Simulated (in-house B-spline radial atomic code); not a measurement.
What moves the levels of Ac VII (Ac6+) ([Xe] 4f14 5d10 6s2 6p3)? Method: Dirac-Hartree-Fock, average of configuration, Fermi nucleus of rms radius 5.66974 fm. Calculated with a radial B-spline atomic code at the basis-set limit.

Baseline run (computed): total energy -25754.7044 hartree, 1s1/2 at -3953.542 hartree, 6p3/2 at -79.438 eV with <r> = 1.837 bohr.

Scaling the speed of light c (a factor of 100 is close to the non-relativistic limit):

| c/c0 | ΔE (hartree) | 6p3/2 level (eV) | 6p3/2 <r> (bohr) |
| --- | --- | --- | --- |
| 0.9 | -661.12 | -79.2175 | 1.835 |
| 0.98 | -109.17 | -79.4048 | 1.836 |
| 1.02 | 100.35 | -79.4664 | 1.838 |
| 3 | 1856.8 | -79.7407 | 1.853 |
| 100 | 2040.8 | -79.7419 | 1.855 |

Changing the nucleus:

```json
{"nucleus": "Gaussian nucleus of rms radius 5.66974 fm", "ΔE (eV)": "-3.15"}
{"nucleus": "uniform spherical nucleus of rms radius 5.66974 fm", "ΔE (eV)": "0.68"}
{"nucleus": "Gaussian nucleus of rms radius 0.01 fm", "ΔE (eV)": "-342"}
{"nucleus": "Fermi nucleus of rms radius 5.5563 fm", "ΔE (eV)": "-10.2"}
{"nucleus": "Fermi nucleus of rms radius 5.7831 fm", "ΔE (eV)": "10.3"}
```

A larger nucleus binds the electrons less, roughly as the density at the nucleus times the change of the nuclear <r²>. At equal rms radius the shape enters only through higher moments. A radius of 0.01 fm is nearly a point.

The nuclear charge is raised by 0.1. What does the Hellmann-Feynman theorem predict for the energy, and what is found?

dE/dZ ≈ -Σ<1/r>, which is -739.055 at the start and -740.45 at the end; their mean times 0.1 is -73.975 hartree, and the two runs differ by -73.964 hartree.

Run times: 12 timed runs behind this took 0.92 to 3 s of wall time each (median 1.3 s), on one thread (processor not recorded).
